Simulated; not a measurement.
Computed with an electronic-structure code on PBE0-D4/def2-TZVP structures; ΔE is electronic, products minus reactants. CCSD(T)/CBS is the MP2 limit (def2-TZVPP, def2-QZVPP) plus CCSD(T) − MP2 in def2-TZVPP, frozen cores. DFT in def2-TZVPP. B3LYP here is the variant with VWN-RPA as its local correlation; programs differ in this. One conformer a species, not always the lowest.

Consider the redistribution: `S[SiH2][SiH2]CCl` + `CN(C)[SiH3]` → `[SiH3][SiH2]CCl` + `CN(C)[SiH2]S`.

| level | ΔE (kJ/mol) | difference from CCSD(T)/CBS |
| --- | --- | --- |
| r2SCAN-D4 | -20.7 | -0.9 |
| PBE0-D4 | -19.7 | 0.1 |
| B3LYP-D4 | -19.1 | 0.7 |
| ωB97X-V | -19.4 | 0.4 |
| ωB97M-V | -19.9 | -0.1 |
| B2PLYP | -18.9 | 0.9 |
| PBE | -19.5 | 0.3 |
| r2SCAN | -20.3 | -0.5 |
| HF/def2-TZVPP | -16.1 | 3.7 |
| CCSD/def2-TZVPP | -19.6 | 0.2 |
| CCSD(T)/def2-TZVPP | -20.3 | -0.5 |
| HF/def2-QZVPP | -16.1 | 3.7 |
| MP2/def2-QZVPP | -19.7 | 0.1 |
| SCS-MP2/def2-QZVPP | -18.4 | 1.4 |
| MP2/CBS(def2) | -19.5 | 0.3 |
| CCSD/CBS(def2) | -19.1 | 0.7 |
| CCSD(T)/CBS | -19.8 | 0 |

Largest T1 diagnostic among the species: 0.011.

In def2-TZVPP, CCSD(T) changes the Hartree–Fock value by −4.2 kJ/mol (the triples alone add −0.7 kJ/mol) and MP2 changes it by −3.8 kJ/mol.

CCSD(T)/CBS has its own doubt, a few kJ/mol and more with outer-core shells, so smaller differences from it don't rank the levels.

Wall times of runs on species here (11 to 14 atoms): PBE0-D4/def2-TZVPP single point (4 runs), 2.3 to 4.3 s each; B3LYP-D4/def2-TZVPP single point (4 runs), 4 to 6.5 s each; MP2/def2-QZVPP single point (4 runs), 16 to 34 s each; CCSD(T)/def2-TZVPP single point (4 runs), 70 s to 14 min each. They ran on 4 threads of Arm Neoverse V2 or Intel Xeon Platinum 8581C. The hosts were shared with other jobs. The program was a development build.
